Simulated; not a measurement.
Geometry optimisation of CH6FNSi (`CN[SiH2]F`).

```yaml
crystal:
  periodic: [false, false, false]
  atoms:
    - {symbol: C, position_ang: [-0.266940, 1.370690, 0.286040]}
    - {symbol: N, position_ang: [-0.550760, -0.041320, 0.221040]}
    - {symbol: Si, position_ang: [0.499240, -1.216710, -0.439110]}
    - {symbol: F, position_ang: [-0.350070, -2.576800, -0.311530]}
    - {symbol: H, position_ang: [-1.194600, 1.944620, 0.232320]}
    - {symbol: H, position_ang: [0.358940, 1.644050, -0.560640]}
    - {symbol: H, position_ang: [0.260830, 1.651000, 1.204920]}
    - {symbol: H, position_ang: [-1.190030, -0.335630, 0.944400]}
    - {symbol: H, position_ang: [0.692510, -0.937160, -1.853440]}
    - {symbol: H, position_ang: [1.740890, -1.502740, 0.276010]}
basis:
  gaussian: {orbitals: def2-TZVP}
hamiltonian: {xc: pbe0, dispersion: d4}
relax: {f_tol: 0.005, max_steps: 150}
```

```sh
$ dft run in.yaml --threads 2 --pin off --events-out ev --progress --plain --max-ram 32768MiB --backend cpu
```

Shortened log:

```
Functional definition: PBE0
mean field -13214.90547935 eV, -485.6388189814 hartree, gradient 1.6e-5 eV, S^2 0.000000; 0 other end points of the search recorded, 0 dependent functions left out
relax step   1: F+E_penalty+E_count = -13215.04294242 eV  Δ(F+E_penalty+E_count) = +0.000e0 eV  max|allowed force component| = 1.317e0 eV/Å  Δτ_max = 0.0000 Å  (27 SCF iters, accepted)
mean field -13214.95601802 eV, -485.6406762434 hartree, gradient 2.0e-5 eV, S^2 0.000000; 0 other end points of the search recorded, 0 dependent functions left out
relax step   2: F+E_penalty+E_count = -13215.09342711 eV  Δ(F+E_penalty+E_count) = -5.048e-2 eV  max|allowed force component| = 4.907e-1 eV/Å  Δτ_max = 0.0577 Å  (30 SCF iters, accepted)
mean field -13214.96484002 eV, -485.6410004459 hartree, gradient 2.0e-5 eV, S^2 0.000000; 0 other end points of the search recorded, 0 dependent functions left out
relax step   3: F+E_penalty+E_count = -13215.10246303 eV  Δ(F+E_penalty+E_count) = -9.036e-3 eV  max|allowed force component| = 1.324e-1 eV/Å  Δτ_max = 0.0496 Å  (30 SCF iters, accepted)
mean field -13214.97910743 eV, -485.6415247636 hartree, gradient 9.9e-6 eV, S^2 0.000000; 0 other end points of the search recorded, 0 dependent functions left out
relax step   4: F+E_penalty+E_count = -13215.11701881 eV  Δ(F+E_penalty+E_count) = -1.456e-2 eV  max|allowed force component| = 1.081e-1 eV/Å  Δτ_max = 0.1393 Å  (30 SCF iters, accepted)
mean field -13214.97313923 eV, -485.6413054361 hartree, gradient 1.4e-5 eV, S^2 0.000000; 0 other end points of the search recorded, 0 dependent functions left out
relax step   5: F+E_penalty+E_count = -13215.11118430 eV  Δ(F+E_penalty+E_count) = +5.835e-3 eV  max|allowed force component| = 7.220e-1 eV/Å  Δτ_max = 0.1955 Å  (28 SCF iters, rejected (line search))
mean field -13214.99119320 eV, -485.6419689074 hartree, gradient 2.6e-5 eV, S^2 0.000000; 0 other end points of the search recorded, 0 dependent functions left out
relax step   6: F+E_penalty+E_count = -13215.12904056 eV  Δ(F+E_penalty+E_count) = -1.202e-2 eV  max|allowed force component| = 1.935e-1 eV/Å  Δτ_max = 0.0977 Å  (29 SCF iters, accepted)
mean field -13215.00244306 eV, -485.6423823321 hartree, gradient 2.4e-5 eV, S^2 0.000000; 0 other end points of the search recorded, 0 dependent functions left out
relax step   7: F+E_penalty+E_count = -13215.14020582 eV  Δ(F+E_penalty+E_count) = -1.117e-2 eV  max|allowed force component| = 1.219e-1 eV/Å  Δτ_max = 0.0966 Å  (28 SCF iters, accepted)
mean field -13215.01337061 eV, -485.6427839122 hartree, gradient 9.3e-6 eV, S^2 0.000000; 0 other end points of the search recorded, 0 dependent functions left out
relax step   8: F+E_penalty+E_count = -13215.15109346 eV  Δ(F+E_penalty+E_count) = -1.089e-2 eV  max|allowed force component| = 3.186e-1 eV/Å  Δτ_max = 0.1484 Å  (29 SCF iters, accepted)
mean field -13215.02679179 eV, -485.6432771315 hartree, gradient 2.2e-5 eV, S^2 0.000000; 0 other end points of the search recorded, 0 dependent functions left out
relax step   9: F+E_penalty+E_count = -13215.16452522 eV  Δ(F+E_penalty+E_count) = -1.343e-2 eV  max|allowed force component| = 2.969e-1 eV/Å  Δτ_max = 0.0868 Å  (30 SCF iters, accepted)
mean field -13215.04748031 eV, -485.6440374206 hartree, gradient 2.0e-5 eV, S^2 0.000000; 0 other end points of the search recorded, 0 dependent functions left out
relax step  10: F+E_penalty+E_count = -13215.18524719 eV  Δ(F+E_penalty+E_count) = -2.072e-2 eV  max|allowed force component| = 4.926e-1 eV/Å  Δτ_max = 0.1950 Å  (36 SCF iters, accepted)
mean field -13215.07042690 eV, -485.6448806919 hartree, gradient 2.4e-5 eV, S^2 0.000000; 0 other end points of the search recorded, 0 dependent functions left out
relax step  11: F+E_penalty+E_count = -13215.20828113 eV  Δ(F+E_penalty+E_count) = -2.303e-2 eV  max|allowed force component| = 4.704e-1 eV/Å  Δτ_max = 0.1059 Å  (29 SCF iters, accepted)
mean field -13215.10389551 eV, -485.6461106409 hartree, gradient 2.0e-5 eV, S^2 0.000000; 0 other end points of the search recorded, 0 dependent functions left out
relax step  12: F+E_penalty+E_count = -13215.24196146 eV  Δ(F+E_penalty+E_count) = -3.368e-2 eV  max|allowed force component| = 2.967e-1 eV/Å  Δτ_max = 0.2000 Å  (36 SCF iters, accepted)
mean field -13215.10448454 eV, -485.6461322872 hartree, gradient 1.9e-5 eV, S^2 0.000000; 0 other end points of the search recorded, 0 dependent functions left out
relax step  13: F+E_penalty+E_count = -13215.24308260 eV  Δ(F+E_penalty+E_count) = -1.121e-3 eV  max|allowed force component| = 3.122e-1 eV/Å  Δτ_max = 0.0918 Å  (30 SCF iters, accepted)
mean field -13215.11392214 eV, -485.6464791127 hartree, gradient 2.1e-5 eV, S^2 0.000000; 0 other end points of the search recorded, 0 dependent functions left out
relax step  14: F+E_penalty+E_count = -13215.25253202 eV  Δ(F+E_penalty+E_count) = -9.449e-3 eV  max|allowed force component| = 7.013e-2 eV/Å  Δτ_max = 0.0514 Å  (30 SCF iters, accepted)
mean field -13215.11480666 eV, -485.6465116183 hartree, gradient 2.1e-5 eV, S^2 0.000000; 0 other end points of the search recorded, 0 dependent functions left out
relax step  15: F+E_penalty+E_count = -13215.25337141 eV  Δ(F+E_penalty+E_count) = -8.394e-4 eV  max|allowed force component| = 3.103e-2 eV/Å  Δτ_max = 0.0229 Å  (31 SCF iters, accepted)
mean field -13215.11508560 eV, -485.6465218690 hartree, gradient 2.0e-5 eV, S^2 0.000000; 0 other end points of the search recorded, 0 dependent functions left out
relax step  16: F+E_penalty+E_count = -13215.25362955 eV  Δ(F+E_penalty+E_count) = -2.581e-4 eV  max|allowed force component| = 1.094e-2 eV/Å  Δτ_max = 0.0103 Å  (31 SCF iters, accepted)
mean field -13215.11512760 eV, -485.6465234126 hartree, gradient 2.0e-5 eV, S^2 0.000000; 0 other end points of the search recorded, 0 dependent functions left out
relax step  17: F+E_penalty+E_count = -13215.25365351 eV  Δ(F+E_penalty+E_count) = -2.396e-5 eV  max|allowed force component| = 5.543e-3 eV/Å  Δτ_max = 0.0051 Å  (32 SCF iters, accepted)
mean field -13215.11512647 eV, -485.6465233709 hartree, gradient 2.0e-5 eV, S^2 0.000000; 0 other end points of the search recorded, 0 dependent functions left out
relax step  18: F+E_penalty+E_count = -13215.25365586 eV  Δ(F+E_penalty+E_count) = -2.356e-6 eV  max|allowed force component| = 2.267e-3 eV/Å  Δτ_max = 0.0010 Å  (33 SCF iters, accepted)
mean field -13215.11512647 eV, -485.6465233709 hartree, gradient 6.2e-5 eV, S^2 0.000000; 1 other end points of the search recorded, 0 dependent functions left out
Total energy: -13215.25368657 eV, -485.6516153609 hartree
Atom 0 at    -0.428668     1.331767     0.162348 Å, force    -0.000671     0.000804    -0.000279 eV/Å
Atom 1 at    -0.011172     0.024001     0.624152 Å, force     0.001053    -0.000867    -0.002267 eV/Å
Atom 2 at     0.492694    -1.254101    -0.365160 Å, force    -0.000038     0.000568     0.000738 eV/Å
Atom 3 at    -0.693081    -2.019843    -1.131452 Å, force    -0.000472    -0.000052    -0.000492 eV/Å
Atom 4 at    -1.517838     1.436839     0.105957 Å, force     0.000507     0.000151    -0.000053 eV/Å
Atom 5 at    -0.029436     1.508296    -0.839185 Å, force    -0.000068    -0.000639     0.001474 eV/Å
Atom 6 at    -0.040217     2.122284     0.810854 Å, force    -0.000254    -0.000123    -0.000342 eV/Å
Atom 7 at    -0.274582    -0.176815     1.575607 Å, force    -0.000581     0.000421     0.001481 eV/Å
Atom 8 at     1.354887    -0.706952    -1.437620 Å, force     0.000129    -0.000110    -0.000483 eV/Å
Atom 9 at     1.147423    -2.265476     0.494508 Å, force     0.000395    -0.000153     0.000223 eV/Å
Dipole moment:     0.033234     0.332403     0.296997 e Å
```

Run time 51 s (2 threads of an AMD EPYC 7R13 on a shared host); peak host memory 0.38 GiB.
